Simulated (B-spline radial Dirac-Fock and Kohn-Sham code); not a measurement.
Fr⁵⁵⁺: L2-M45M45 lines in intermediate coupling

System: francium as Fr⁵⁵⁺, configuration [Ar] 3d10 4s2 4p2.

Level of theory: multi-electron Dirac-Fock with separately optimised hole states, Breit and Lamb-shift corrections added in first order; a radial finite-basis atomic code. The two-hole levels come from diagonalising the Coulomb interaction among the jj configurations; intensities are independent-particle Coulomb rates. Kinetic energies are from the vacuum level. The model has no electron correlation. Open outer shells are spectators and are not coupled to the holes.

```
kinetic energy (eV)  J  leading jj holes (weight)  leading LS term (weight)  intensity (%)
             8609.0  0                M4M4 (1.00)                ³P0 (0.53)            2.0
             8638.8  2                M4M4 (1.00)                ³F2 (0.63)           17.3
             8771.4  4                M4M5 (1.00)                ¹G4 (0.84)           67.7
             8772.7  1                M4M5 (1.00)                ³P1 (1.00)            1.1
             8778.3  2                M4M5 (1.00)                ³P2 (0.51)            1.3
             8790.3  3                M4M5 (1.00)                ³F3 (1.00)            8.4
             8895.8  0                M5M5 (1.00)                ¹S0 (0.53)            0.2
             8920.9  2                M5M5 (1.00)                ¹D2 (0.49)            1.6
             8931.6  4                M5M5 (1.00)                ³F4 (0.84)            0.5
```

The strongest line, by its leading LS label ¹G4, lies at 8771.4 eV. The mean weight of the leading component is 1.00 in jj and 0.71 in LS coupling, so jj labels describe these levels better.

Values without a named source are computed, but for edge energies of neutral atoms, which are taken from tables.
